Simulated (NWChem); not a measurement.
Molecule: C$_{2}$H$_{4}$O$_{3}$Si; SMILES [SiH2]1OC(O1)C=O

```xyz
10

O      0.0079    -2.7400     0.0000
C      0.3947    -1.6077     0.0000
C     -0.5262    -0.3960     0.0000
O     -0.2181     0.4469    -1.1016
Si     0.2111     1.6618     0.0000
O     -0.2181     0.4469     1.1016
H      1.4836    -1.3365     0.0000
H     -1.5824    -0.7201     0.0000
H     -0.6604     2.8659     0.0000
H      1.6458     2.0509     0.0000
```
Atoms are numbered in this order, from 1.

Computed with NWChem. Pople sets run with spherical d functions. Geometry: optimised at PBE0/def2-SVP. GIAO values for the isolated, static molecule; σ is the absolute isotropic shielding, δ = σ(reference) − σ with the isolated reference molecule computed at the same levels (13C: tetramethylsilane, 1H: tetramethylsilane, 17O: water, 29Si: tetramethylsilane).

```json
[
 {"level": "PBE0/pcSseg-1", "δ O1 (ppm)": "692.7", "δ C2 (ppm)": "197.7", "δ C3 (ppm)": "107.7", "δ O4 (ppm)": "100.8", "δ Si5 (ppm)": "32.2", "δ H7 (ppm)": "9.49", "δ H9 (ppm)": "5.88"},
 {"level": "B3LYP/6-31G*", "δ O1 (ppm)": "604.9", "δ C2 (ppm)": "180.9", "δ C3 (ppm)": "102.3", "δ O4 (ppm)": "79.1", "δ Si5 (ppm)": "45.5", "δ H7 (ppm)": "9.47", "δ H9 (ppm)": "6.24"},
 {"level": "Hartree-Fock/6-31G*", "δ O1 (ppm)": "617.8", "δ C2 (ppm)": "184.6", "δ C3 (ppm)": "91.6", "δ O4 (ppm)": "54.0", "δ Si5 (ppm)": "20.1", "δ H7 (ppm)": "9.38", "δ H9 (ppm)": "5.70"}
]
```
